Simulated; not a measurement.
```yaml
crystal:
  periodic: [false, false, false]
  atoms:
    - {symbol: C, position_ang: [-1.351997, 1.628684, 0.168625]}
    - {symbol: Si, position_ang: [0.362797, 1.075323, -0.385215]}
    - {symbol: Zn, position_ang: [0.784069, -1.214489, -0.043390]}
    - {symbol: N, position_ang: [1.198268, -2.977139, 0.173333]}
    - {symbol: H, position_ang: [-2.130897, 1.090473, -0.375797]}
    - {symbol: H, position_ang: [-1.497239, 1.441689, 1.234767]}
    - {symbol: H, position_ang: [-1.488122, 2.697495, -0.011084]}
    - {symbol: H, position_ang: [1.384261, 1.888890, 0.341376]}
    - {symbol: H, position_ang: [0.530102, 1.413326, -1.831005]}
    - {symbol: H, position_ang: [1.494575, -3.344062, 1.064765]}
    - {symbol: H, position_ang: [0.714183, -3.700191, -0.336366]}
basis:
  gaussian: {orbitals: "6-311G**", point_charges: [{charge: -1.00, position_ang: [5.472, -0.821, -0.641]}]}
total_charge: 1
magnetization: {spin_polarized: true, initial_magnetization: 1}
hamiltonian: {xc: {name: CAM-B3LYP}}
output: {forces: true}
```

```sh
$ dft run in.yaml --threads 4 --pin off --events-out ev --progress --plain --max-ram 10444MiB
```

**Question.** How does the program answer? (Best estimate.)

**Answer.** Computed: The input was rejected before any iteration.
```
Error: <dir> can't be read: No such file or directory (os error 2)
```
